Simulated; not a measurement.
`C=C(F)C(F)=C(F)F` + HI → `FC(F)=C(F)I` + `C=CF`  (substitution at a C–C bond)

Program: an electronic-structure code. Geometries: PBE0-D4/def2-TZVP. ΔE: electronic, gas phase. CCSD(T)/CBS adds triple-zeta CCSD(T) − MP2 to the extrapolated MP2 energy (def2 sets, frozen cores). DFT in def2-TZVPP. B3LYP here is the variant with VWN-RPA as its local correlation; programs differ in this. Elements past krypton have def2 core potentials. For I outer-core shells are correlated without core-valence functions, which leaves a few kJ/mol of doubt a bond. Each species was taken in one conformer, which may not be the lowest.

(1) Is it downhill or uphill in electronic energy at CCSD(T)/CBS, and by how much? (An estimate is asked.)

(2) What do these levels give: B3LYP-D4, ωB97X-V, ωB97M-V, PBE-QIDH, revPBE, r2SCAN, r2SCANh, BHLYP, CAM-B3LYP, RPA@PBE/def2-TZVPP, MP2/def2-SVP, HF/CBS(def2)? (An estimate is asked.)

Largest T1 diagnostic among the species: 0.013.

Answers

(1) Computed: Uphill: ΔE = +44.4 kJ/mol.

(2) The program gave: B3LYP-D4 50.6, ωB97X-V 50.0, ωB97M-V 49.8, PBE-QIDH 53.9, revPBE 43.4, r2SCAN 57.9, r2SCANh 58.6, BHLYP 57.2, CAM-B3LYP 54.2, RPA@PBE/def2-TZVPP 47.2, MP2/def2-SVP 71.6, HF/CBS(def2) 57.7 kJ/mol.

From PBE to PBE0 (25 % exact exchange), in def2-TZVPP and without D4, ΔE moves by +5.1 kJ/mol. At CCSD(T), def2-SVP lies +28.5 kJ/mol from the extrapolated value and def2-TZVPP +6.4 kJ/mol.

Wall times of runs on species here (2 to 10 atoms): PBE0-D4/def2-TZVPP single point (4 runs), 0.35 to 2.3 s each; B97M-V/def2-TZVPP single point (4 runs), 0.9 to 7 s each; wB97M-V/def2-TZVPP single point (4 runs), 1.2 to 8.5 s each; PBE0-D4/def2-TZVP vibrational analysis (4 runs), 3.6 s to 2.2 min each. They ran on 2 to 8 threads of Arm Neoverse V1 (where recorded). Some hosts were shared with other jobs. The program was a development build.
